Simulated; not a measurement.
Reactions of `[NH2][Zr]([OH])([Cl])[Cl]`.

Program: an electronic-structure code. Geometries: PBE0-D4/def2-TZVP. ΔE: electronic, gas phase. CBS: MP2 limit from def2 TZ/QZ plus the TZ coupled-cluster correction, frozen cores. This one scheme is used for every species. DFT in def2-TZVPP. B3LYP here is the variant with VWN-RPA as its local correlation; programs differ in this. def2 core potentials past Kr. For I, Zr outer-core shells are correlated without core-valence functions, which leaves a few kJ/mol of doubt a bond. Each species was taken in one conformer, which may not be the lowest. Close contacts that the SMILES don't draw, and that count in the energies: H···Zr 2.73 Å in `CC[N](C)[Zr]([OH])([Cl])[Cl]`.

```csv
reaction,B3LYP-D4 (kJ/mol),ωB97M-V (kJ/mol),RPA@PBE/def2-TZVPP (kJ/mol),CCSD/CBS(def2) (kJ/mol)
`[NH2][Zr]([OH])([Cl])[Cl]` + `CCNC` → `CC[N](C)[Zr]([OH])([Cl])[Cl]` + NH₃,-15,-11,-24,-13
`[NH2][Zr]([OH])([Cl])[Cl]` + H₂O → `[OH][Zr]([OH])([Cl])[Cl]` + NH₃,-66,-67,-62,-64
`[NH2][Zr]([OH])([Cl])[Cl]` + H–F → `[NH2][Zr]([F])([Cl])[Cl]` + H₂O,-43,-43,-39,-38
`[NH2][Zr]([OH])([Cl])[Cl]` + HI → `[OH][Zr]([Cl])([Cl])[I]` + NH₃,-79,-77,-79,-83
`[NH2][Zr]([OH])([Cl])[Cl]` + HCl → `[NH2][Zr]([Cl])([Cl])[Cl]` + H₂O,-23,-20,-21,-25
`[NH2][Zr]([OH])([Cl])[Cl]` + HCl → `[OH][Zr]([Cl])([Cl])[Cl]` + NH₃,-91,-91,-86,-91
`[NH2][Zr]([OH])([Cl])[Cl]` + NH₃ → `[NH2][Zr]([NH2])([Cl])[Cl]` + H₂O,71,73,67,69
```

(1) Give the CCSD(T)/CBS values in the same order. (An estimate is asked.)

Largest T1 diagnostic: 0.016, for `[NH2][Zr]([F])([Cl])[Cl]`.

Results:

(1) The calculation gave: -20, -63, -37, -86, -27, -92, 68 kJ/mol.

Wall-clock times of runs on species here (2 to 17 atoms): PBE0-D4/def2-TZVPP single point (14 runs), 0.15 to 22 s each on 2 to 4 threads, plus one NVIDIA H100 GPU for one of the runs; PBE0-D4/def2-TZVP vibrational analysis (13 runs), 0.8 s to 6.9 min each on 2 to 4 threads, plus one NVIDIA H100 GPU for one of the runs. They ran on various AMD EPYC, Arm Neoverse and Intel Xeon processors (where recorded). Some hosts and some GPUs were shared, and the program was a development build.
